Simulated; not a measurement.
## Nudged elastic band run: CH9BN2S

Input:

```yaml
crystal:
  periodic: [false, false, false]
  atoms:
    - { symbol: B, position_ang: [0.030238, -0.16865, 0.063162] }
    - { symbol: "N", position_ang: [0.056604, -0.225834, 1.49672] }
    - { symbol: H, position_ang: [-0.764063, -0.423909, 2.069743] }
    - { symbol: H, position_ang: [0.930951, -0.337071, 2.007657] }
    - { symbol: C, position_ang: [1.397405, -0.112836, -0.749473] }
    - { symbol: H, position_ang: [1.780117, -1.140073, -0.936127] }
    - { symbol: H, position_ang: [1.288942, 0.37498, -1.739874] }
    - { symbol: H, position_ang: [2.193319, 0.42905, -0.197972] }
    - { symbol: "N", position_ang: [-1.219228, -0.130449, -0.623824] }
    - { symbol: H, position_ang: [-2.126631, -0.243322, -0.172084] }
    - { symbol: H, position_ang: [-1.275899, -0.110232, -1.640012] }
    - { symbol: S, position_ang: [-1.380416, 3.03212, 1.350183] }
    - { symbol: H, position_ang: [-1.673157, 2.397736, 0.179911] }
    - { symbol: H, position_ang: [-0.591282, 1.968588, 1.70309] }
basis:
  gaussian: { orbitals: def2-SVP }
hamiltonian:
  xc: pbe
neb:
  order_check: false
  images: 9
  f_tol: 0.03
  max_iterations: 60
  final_atoms:
    - { symbol: B, position_ang: [-0.42819683, 0.661755, -0.80991726] }
    - { symbol: "N", position_ang: [0.59477808, -0.02131706, 2.66902614] }
    - { symbol: H, position_ang: [-0.07688435, -0.41698579, 3.34259915] }
    - { symbol: H, position_ang: [1.31108194, 0.43469957, 3.25293376] }
    - { symbol: C, position_ang: [1.02689777, 0.04854112, -0.79942143] }
    - { symbol: H, position_ang: [1.13823516, -0.8090968, -1.4945806] }
    - { symbol: H, position_ang: [1.80338349, 0.79938381, -1.05402403] }
    - { symbol: H, position_ang: [1.24659126, -0.30707864, 0.23344241] }
    - { symbol: "N", position_ang: [-1.51844534, 0.01322397, -1.42287511] }
    - { symbol: H, position_ang: [-1.40481383, -0.87899039, -1.90576574] }
    - { symbol: H, position_ang: [-2.47785845, 0.35863043, -1.42929277] }
    - { symbol: S, position_ang: [-0.65217137, 2.27562367, 0.0703041] }
    - { symbol: H, position_ang: [-2.00484527, 2.39133221, -0.0603568] }
    - { symbol: H, position_ang: [0.08914774, 0.76037688, 2.21902818] }
  initial_path:
    images:
      - { positions_ang: [[0.030238, -0.16865, 0.063162], [0.056604, -0.225834, 1.49672], [-0.764063, -0.423909, 2.069743], [0.930951, -0.337071, 2.007657], [1.397405, -0.112836, -0.749473], [1.780117, -1.140073, -0.936127], [1.288942, 0.37498, -1.739874], [2.193319, 0.42905, -0.197972], [-1.219228, -0.130449, -0.623824], [-2.126631, -0.243322, -0.172084], [-1.275899, -0.110232, -1.640012], [-1.380416, 3.03212, 1.350183], [-1.673157, 2.397736, 0.179911], [-0.591282, 1.968588, 1.70309]] }
      - { positions_ang: [[0.0221755, -0.13632578, 0.05233072], [0.04430176, -0.17292781, 1.57906565], [-0.78864663, -0.3786616, 2.14513312], [0.9207707, -0.20954156, 2.092104], [1.39250604, -0.10248062, -0.75831655], [1.75924262, -1.13585742, -0.9367609], [1.2804568, 0.38529147, -1.74845355], [2.18612518, 0.43756834, -0.2017126], [-1.24619367, -0.10275718, -0.65164473], [-2.10988865, -0.3524045, -0.26631608], [-1.33758793, 0.0748225, -1.5941123], [-1.22346452, 2.8262136, 1.21075103], [-1.71433147, 2.3764768, 0.17871306], [-0.53856573, 1.80068176, 1.71031913]] }
      - { positions_ang: [[0.01411299, -0.10400157, 0.04149944], [0.03199951, -0.12002161, 1.66141131], [-0.81323025, -0.33341421, 2.22052323], [0.91059039, -0.08201212, 2.17655101], [1.38760707, -0.09212523, -0.7671601], [1.73836825, -1.13164184, -0.9373948], [1.2719716, 0.39560294, -1.7570331], [2.17893136, 0.44608669, -0.2054532], [-1.27315934, -0.07506535, -0.67946545], [-2.09314629, -0.461487, -0.36054817], [-1.39927685, 0.259877, -1.5482126], [-1.06651305, 2.6203072, 1.07131905], [-1.75550594, 2.35521759, 0.17751512], [-0.48584946, 1.63277551, 1.71754825]] }
      - { positions_ang: [[0.00605049, -0.07167735, 0.03066816], [0.01969727, -0.06711542, 1.74375696], [-0.83781388, -0.28816681, 2.29591335], [0.90041009, 0.04551732, 2.26099801], [1.38270811, -0.08176985, -0.77600365], [1.71749387, -1.12742626, -0.9380287], [1.26348641, 0.40591441, -1.76561265], [2.17173754, 0.45460503, -0.20919379], [-1.30012501, -0.04737353, -0.70728618], [-2.07640394, -0.57056951, -0.45478025], [-1.46096578, 0.4449315, -1.5023129], [-0.90956157, 2.4144008, 0.93188708], [-1.79668042, 2.33395839, 0.17631718], [-0.43313319, 1.46486927, 1.72477738]] }
      - { positions_ang: [[-0.00201201, -0.03935313, 0.01983688], [0.00739502, -0.01420922, 1.82610262], [-0.8623975, -0.24291942, 2.37130347], [0.89022979, 0.17304676, 2.34544502], [1.37780914, -0.07141447, -0.7848472], [1.6966195, -1.12321068, -0.9386626], [1.25500121, 0.41622588, -1.77419221], [2.16454372, 0.46312337, -0.21293439], [-1.32709068, -0.01968171, -0.73510691], [-2.05966158, -0.67965201, -0.54901233], [-1.52265471, 0.62998601, -1.4564132], [-0.75261009, 2.2084944, 0.7924551], [-1.83785489, 2.31269918, 0.17511924], [-0.38041691, 1.29696303, 1.73200651]] }
      - { positions_ang: [[-0.01007451, -0.00702891, 0.0090056], [-0.00490722, 0.03869697, 1.90844827], [-0.88698113, -0.19767202, 2.44669359], [0.88004948, 0.3005762, 2.42989202], [1.37291018, -0.06105909, -0.79369075], [1.67574512, -1.1189951, -0.9392965], [1.24651601, 0.42653735, -1.78277176], [2.1573499, 0.47164172, -0.21667499], [-1.35405636, 0.00801012, -0.76292763], [-2.04291923, -0.78873451, -0.64324442], [-1.58434363, 0.81504051, -1.4105135], [-0.59565862, 2.002588, 0.65302313], [-1.87902936, 2.29143998, 0.1739213], [-0.32770064, 1.12905678, 1.73923563]] }
      - { positions_ang: [[-0.09369898, 0.12672787, -0.15477897], [0.11502984, 0.02669417, 2.06056385], [-0.72496177, -0.24153477, 2.6258747], [0.96625598, 0.32740088, 2.59450037], [1.3037077, -0.03913905, -0.79483689], [1.56824313, -1.05701544, -1.05035332], [1.35788951, 0.50110664, -1.63702221], [1.97519817, 0.31589765, -0.12665151], [-1.38693415, 0.00905289, -0.89491713], [-1.91529815, -0.80678568, -0.89574868], [-1.7630466, 0.72375849, -1.41426935], [-0.60696117, 2.05719513, 0.53647933], [-1.90419254, 2.31141843, 0.12706568], [-0.24433097, 1.0553208, 1.83519414]] }
      - { positions_ang: [[-0.17732344, 0.26048465, -0.31856354], [0.2349669, 0.01469136, 2.21267942], [-0.56294242, -0.28539753, 2.80505581], [1.05246247, 0.35422555, 2.75910872], [1.23450522, -0.01721901, -0.79598302], [1.46074114, -0.99503578, -1.16141014], [1.469263, 0.57567594, -1.49127267], [1.79304644, 0.16015357, -0.03662803], [-1.41981195, 0.01009566, -1.02690662], [-1.78767707, -0.82483686, -1.14825295], [-1.94174956, 0.63247648, -1.41802521], [-0.61826372, 2.11180227, 0.41993552], [-1.92935572, 2.33139687, 0.08021006], [-0.16096129, 0.98158482, 1.93115265]] }
      - { positions_ang: [[-0.2609479, 0.39424144, -0.48234811], [0.35490396, 0.00268856, 2.36479499], [-0.40092306, -0.32926028, 2.98423692], [1.13866896, 0.38105022, 2.92371706], [1.16530274, 0.00470104, -0.79712916], [1.35323915, -0.93305612, -1.27246696], [1.5806365, 0.65024523, -1.34552312], [1.61089471, 0.0044095, 0.05339545], [-1.45268974, 0.01113843, -1.15889612], [-1.66005599, -0.84288804, -1.40075721], [-2.12045252, 0.54119446, -1.42178106], [-0.62956627, 2.1664094, 0.30339171], [-1.95451891, 2.35137532, 0.03335444], [-0.07759161, 0.90784884, 2.02711116]] }
      - { positions_ang: [[-0.34457237, 0.52799822, -0.64613269], [0.47484102, -0.00931425, 2.51691057], [-0.23890371, -0.37312303, 3.16341804], [1.22487545, 0.4078749, 3.08832541], [1.09610026, 0.02662108, -0.79827529], [1.24573715, -0.87107646, -1.38352378], [1.69201, 0.72481452, -1.19977358], [1.42874299, -0.15133457, 0.14341893], [-1.48556754, 0.0121812, -1.29088561], [-1.53243491, -0.86093921, -1.65326148], [-2.29915549, 0.44991245, -1.42553692], [-0.64086882, 2.22101654, 0.18684791], [-1.97968209, 2.37135376, -0.01350118], [0.00577806, 0.83411286, 2.12306967]] }
      - { positions_ang: [[-0.42819683, 0.661755, -0.80991726], [0.59477808, -0.02131706, 2.66902614], [-0.07688435, -0.41698579, 3.34259915], [1.31108194, 0.43469957, 3.25293376], [1.02689777, 0.04854112, -0.79942143], [1.13823516, -0.8090968, -1.4945806], [1.80338349, 0.79938381, -1.05402403], [1.24659126, -0.30707864, 0.23344241], [-1.51844534, 0.01322397, -1.42287511], [-1.40481383, -0.87899039, -1.90576574], [-2.47785845, 0.35863043, -1.42929277], [-0.65217137, 2.27562367, 0.0703041], [-2.00484527, 2.39133221, -0.0603568], [0.08914774, 0.76037688, 2.21902818]] }
```

Command:

```bash
$ dft run input.yaml --threads 4 --pin off --max-ram 5120MiB --backend cpu --events-out ev --progress --plain --runs-dir out
```

Output, in part (warnings, iteration lines, the closing report on the highest movable image, with atoms numbered from 0):

```
NEB end point (image 0): max|allowed force component| = 8.147e-3 eV/Å (the criterion of neb.relax_end_points is 1.000e-2)
NEB end point (image 10): max|allowed force component| = 2.498e-2 eV/Å (the criterion of neb.relax_end_points is 1.000e-2)
NEB iter   1: max|band force component| = 7.512e0 eV/Å  barrier→ = 4.8211 eV  barrier← = 4.5319 eV  Δτ_max = 0.2000 Å  (322 SCF iters)
NEB iter   2: max|band force component| = 3.443e0 eV/Å  barrier→ = 2.7279 eV  barrier← = 2.4387 eV  Δτ_max = 0.2000 Å  (311 SCF iters)
NEB iter   3: max|band force component| = 1.910e0 eV/Å  barrier→ = 1.9326 eV  barrier← = 1.6434 eV  Δτ_max = 0.2000 Å  (299 SCF iters)
NEB iter   4: max|band force component| = 1.692e0 eV/Å  barrier→ = 1.5756 eV  barrier← = 1.2864 eV  Δτ_max = 0.1980 Å  (286 SCF iters)
NEB iter   5: max|band force component| = 8.204e-1 eV/Å  barrier→ = 1.5259 eV  barrier← = 1.2367 eV  Δτ_max = 0.2000 Å  (272 SCF iters)
NEB iter   6: max|band force component| = 2.964e0 eV/Å  barrier→ = 1.4491 eV  barrier← = 1.1599 eV  Δτ_max = 0.1017 Å  (271 SCF iters)
NEB iter   7: max|band force component| = 1.050e0 eV/Å  barrier→ = 1.2531 eV  barrier← = 0.9639 eV  Δτ_max = 0.1983 Å  (264 SCF iters)
NEB iter   8: max|band force component| = 1.140e0 eV/Å  barrier→ = 0.9491 eV  barrier← = 0.6599 eV  Δτ_max = 0.1011 Å  (273 SCF iters)
NEB iter   9: max|band force component| = 9.214e-1 eV/Å  barrier→ = 0.9296 eV  barrier← = 0.6405 eV  Δτ_max = 0.1010 Å  (261 SCF iters)
NEB iter  10: max|band force component| = 6.987e-1 eV/Å  barrier→ = 0.9341 eV  barrier← = 0.6449 eV  Δτ_max = 0.1003 Å  (262 SCF iters)
NEB iter  11: max|band force component| = 5.346e-1 eV/Å  barrier→ = 0.9921 eV  barrier← = 0.7029 eV  CI = image 3  Δτ_max = 0.1967 Å  (266 SCF iters)
NEB iter  12: max|band force component| = 7.761e-1 eV/Å  barrier→ = 1.0473 eV  barrier← = 0.7581 eV  CI = image 3  Δτ_max = 0.1001 Å  (273 SCF iters)
NEB iter  13: max|band force component| = 6.939e-1 eV/Å  barrier→ = 1.0711 eV  barrier← = 0.7819 eV  CI = image 3  Δτ_max = 0.1955 Å  (268 SCF iters)
NEB iter  14: max|band force component| = 3.825e-1 eV/Å  barrier→ = 1.0707 eV  barrier← = 0.7815 eV  CI = image 3  Δτ_max = 0.1996 Å  (271 SCF iters)
NEB iter  15: max|band force component| = 4.936e-1 eV/Å  barrier→ = 1.0604 eV  barrier← = 0.7712 eV  CI = image 3  Δτ_max = 0.0999 Å  (267 SCF iters)
NEB iter  16: max|band force component| = 4.550e-1 eV/Å  barrier→ = 1.0311 eV  barrier← = 0.7419 eV  CI = image 3  Δτ_max = 0.0997 Å  (266 SCF iters)
NEB iter  17: max|band force component| = 3.762e-1 eV/Å  barrier→ = 0.9956 eV  barrier← = 0.7064 eV  CI = image 3  Δτ_max = 0.1990 Å  (267 SCF iters)
NEB iter  18: max|band force component| = 4.849e-1 eV/Å  barrier→ = 0.9478 eV  barrier← = 0.6586 eV  CI = image 3  Δτ_max = 0.1976 Å  (259 SCF iters)
NEB iter  19: max|band force component| = 3.954e-1 eV/Å  barrier→ = 0.8730 eV  barrier← = 0.5838 eV  CI = image 3  Δτ_max = 0.1980 Å  (260 SCF iters)
NEB iter  20: max|band force component| = 3.487e-1 eV/Å  barrier→ = 0.8828 eV  barrier← = 0.5936 eV  CI = image 3  Δτ_max = 0.1808 Å  (262 SCF iters)
NEB iter  21: max|band force component| = 3.980e-1 eV/Å  barrier→ = 0.8608 eV  barrier← = 0.5716 eV  CI = image 3  Δτ_max = 0.0916 Å  (264 SCF iters)
NEB iter  22: max|band force component| = 1.975e-1 eV/Å  barrier→ = 0.8527 eV  barrier← = 0.5635 eV  CI = image 3  Δτ_max = 0.0442 Å  (257 SCF iters)
NEB iter  23: max|band force component| = 1.480e-1 eV/Å  barrier→ = 0.8506 eV  barrier← = 0.5614 eV  CI = image 3  Δτ_max = 0.0610 Å  (256 SCF iters)
NEB iter  24: max|band force component| = 7.373e-2 eV/Å  barrier→ = 0.8501 eV  barrier← = 0.5609 eV  CI = image 3  Δτ_max = 0.0443 Å  (267 SCF iters)
NEB iter  25: max|band force component| = 3.840e-2 eV/Å  barrier→ = 0.8497 eV  barrier← = 0.5605 eV  CI = image 3  Δτ_max = 0.0486 Å  (268 SCF iters)
NEB iter  26: max|band force component| = 3.717e-2 eV/Å  barrier→ = 0.8496 eV  barrier← = 0.5604 eV  CI = image 3  Δτ_max = 0.0915 Å  (242 SCF iters)
NEB iter  27: max|band force component| = 5.594e-2 eV/Å  barrier→ = 0.8496 eV  barrier← = 0.5604 eV  CI = image 3  Δτ_max = 0.0460 Å  (243 SCF iters)
NEB iter  28: max|band force component| = 3.976e-2 eV/Å  barrier→ = 0.8496 eV  barrier← = 0.5604 eV  CI = image 3  Δτ_max = 0.0460 Å  (226 SCF iters)
NEB iter  29: max|band force component| = 8.741e-2 eV/Å  barrier→ = 0.8496 eV  barrier← = 0.5604 eV  CI = image 3  Δτ_max = 0.0231 Å  (209 SCF iters)
NEB iter  30: max|band force component| = 4.730e-2 eV/Å  barrier→ = 0.8496 eV  barrier← = 0.5604 eV  CI = image 3  Δτ_max = 0.0214 Å  (207 SCF iters)
NEB iter  31: max|band force component| = 1.715e-2 eV/Å  barrier→ = 0.8496 eV  barrier← = 0.5604 eV  CI = image 3  Δτ_max = 0.0000 Å  (478 SCF iters)
Total energy: -15659.09996791 eV, -575.4613097017 hartree
Atom 0 at    -0.122500     0.136193     0.026780 Å, force    -0.001022    -0.000464    -0.000650 eV/Å
Atom 1 at    -0.125343     0.028328     1.591920 Å, force     0.000033    -0.000531     0.002090 eV/Å
Atom 2 at    -0.926595    -0.463420     2.008936 Å, force     0.000016    -0.000060    -0.000402 eV/Å
Atom 3 at     0.747085    -0.336750     1.996679 Å, force     0.000190     0.000054    -0.000595 eV/Å
Atom 4 at     1.297861     0.140076    -0.675402 Å, force     0.001079     0.000189    -0.000574 eV/Å
Atom 5 at     1.715659    -0.892641    -0.707325 Å, force    -0.000486     0.000215     0.000106 eV/Å
Atom 6 at     1.235880     0.501422    -1.721380 Å, force     0.000023    -0.000112     0.000191 eV/Å
Atom 7 at     2.033619     0.784743    -0.154254 Å, force     0.000096     0.000060     0.000123 eV/Å
Atom 8 at    -1.285406    -0.388828    -0.614265 Å, force     0.001209     0.000361    -0.000148 eV/Å
Atom 9 at    -2.205073    -0.357236    -0.171510 Å, force    -0.000017     0.000172    -0.000080 eV/Å
Atom 10 at    -1.364152    -0.291404    -1.627572 Å, force    -0.000939    -0.000311    -0.000072 eV/Å
Atom 11 at    -0.385145     2.648260     0.590862 Å, force     0.000380    -0.000514     0.000108 eV/Å
Atom 12 at    -1.745850     2.574493     0.616683 Å, force     0.000017    -0.000150     0.000034 eV/Å
Atom 13 at    -0.223139     1.226862     1.650947 Å, force    -0.000581     0.001092    -0.000131 eV/Å
Dipole moment:    -0.272719    -0.929671     0.312386 e Å
```

It converged. The profile has 2 maxima (images 3, 6) with wells between them (image 5): this band takes more than one step, which may be the mechanism or a detour left from its start path. A vibrational analysis at the climbing image gives one clearly imaginary mode, 620i cm⁻¹: a first-order saddle point. The orbitals stay closed-shell, which can raise the energy where a bond breaks towards radicals; this wasn't checked here.

Final band (atoms are numbered from 1 in the order of the input):

```tsv
image	path coordinate (Å)	energy (eV)	B1–N2 (Å)	S12–H14 (Å)	B1–S12 (Å)
0	0.00	0.00	1.43	1.37	3.73
1	1.33	0.00	1.43	1.37	3.68
2	2.66	0.00	1.44	1.38	3.63
3	3.99	0.85	1.57	1.78	2.59
4	5.12	0.63	1.68	2.34	2.01
5	6.24	0.37	1.70	2.65	1.94
6	7.36	0.40	1.88	2.64	1.93
7	8.49	0.40	2.74	2.70	1.86
8	9.61	0.33	3.24	2.69	1.85
9	10.73	0.30	3.46	2.71	1.85
10	11.86	0.29	3.69	2.73	1.85
```

The run took 3 min on 4 threads of Intel(R) Xeon(R) 6975P-C (Granite Rapids), with other jobs on the host, peak memory 0.19 GiB.
